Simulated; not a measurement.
Relaxation of a periodic cell of 16 atoms, Te₄Mo₂HC (surface 2H-MoTe2 monolayer, adsorbate C2H2), to a largest force component of 0.03 eV/Å in at most 60 steps.

These are results of an electronic-structure code, DFT r2SCAN, scalar-relativistic, plane waves, PAW, not measurements. Settings: cutoff 500 eV, k mesh 2x2x1, gaussian smearing 0.02 eV, no spin polarisation.

```xyz
16
Lattice="7.1000 0.0000 0.0000 -3.5500 6.1488 0.0000 0.0000 0.0000 15.1500" Properties=species:S:1:pos:R:3:forces:R:3
Mo 0.000 0.000 2.575 0.14 0.04 -0.54
Te 1.775 1.025 4.150 0.09 0.12 4.08
Te 1.775 1.025 1.000 0.00 0.07 -4.07
Mo -1.775 3.074 2.575 0.25 -0.23 -1.55
Te 0.000 4.099 4.150 0.03 -0.12 3.39
Te 0.000 4.099 1.000 -0.04 -0.02 -4.09
Mo 3.550 0.000 2.575 0.02 -0.28 0.38
Te 5.325 1.025 4.150 -0.21 -1.20 2.62
Te 5.325 1.025 1.000 0.06 0.11 -4.12
Mo 1.775 3.074 2.575 -0.21 -0.07 -0.32
Te 3.550 4.099 4.150 -1.74 0.18 2.02
Te 3.550 4.099 1.000 0.03 0.03 -4.14
C 4.267 2.603 5.580 0.01 -0.20 0.83
C 5.326 3.358 5.580 1.93 1.62 3.84
H 3.697 2.197 6.380 -0.37 -0.06 0.75
H 5.896 3.764 6.380 -0.02 0.01 0.90
```

Task: Where does it end, and by what steps?

Result: It converged. The force dipped under the threshold on the way, but the program's further checks kept it going. Limits of this set-up: slab without dipole correction, no dispersion correction for a molecule that may bind weakly. After 17 steps the energy has fallen by 9.093 eV; C14 moved furthest, 2.10 Å. Parted: Te5–C14 (2.40 → 4.10 Å), Te8–C13 (2.38 → 4.09 Å), Te11–C13 (2.19 → 4.06 Å), Te11–C14 (2.40 → 4.47 Å).

| step | energy less start (eV) | largest force component (eV/Å) | accepted |
| --- | --- | --- | --- |
| 0 | 0.0000 | 4.136 | yes |
| 1 | -3.7272 | 2.835 | yes |
| 2 | -5.1183 | 2.232 | yes |
| 3 | -6.1719 | 1.787 | yes |
| 4 | -6.8899 | 1.725 | yes |
| 5 | -7.4671 | 1.832 | yes |
| 6 | -8.0138 | 1.623 | yes |
| 7 | -8.4086 | 2.513 | yes |
| 8 | -8.6981 | 1.425 | yes |
| 9 | -8.9126 | 1.484 | yes |
| 10 | -9.0470 | 0.260 | yes |
| 11 | -9.0854 | 0.050 | yes |
| 12 | -9.0925 | 0.021 | yes |
| 13 | -9.0928 | 0.008 | yes |
| 14 | -9.0931 | 0.018 | yes |
| 15 | -9.0933 | 0.050 | yes |
| 16 | -9.0934 | 0.028 | yes |
| 17 | -9.0934 | 0.027 | yes |

```xyz
16
Lattice="7.1000 0.0000 0.0000 -3.5500 6.1488 0.0000 0.0000 0.0000 15.1500" Properties=species:S:1:pos:R:3
Mo -0.117 -0.030 2.045
Te 1.660 0.996 3.837
Te 1.659 0.995 0.251
Mo -1.892 3.045 2.048
Te -0.115 4.070 3.839
Te -0.117 4.069 0.251
Mo 3.435 -0.030 2.043
Te 5.209 0.994 3.840
Te 5.209 0.996 0.252
Mo 1.659 3.046 2.043
Te 3.432 4.070 3.839
Te 3.435 4.069 0.251
C 4.638 2.761 7.485
C 5.652 3.377 7.654
H 3.737 2.216 7.335
H 6.552 3.923 7.806
```

Run time: 7.9 min on 4 threads of Intel(R) Xeon(R) Platinum 8259CL CPU @ 2.50GHz (Skylake/Cascade Lake), on a shared host, peak memory 3.1 GiB.
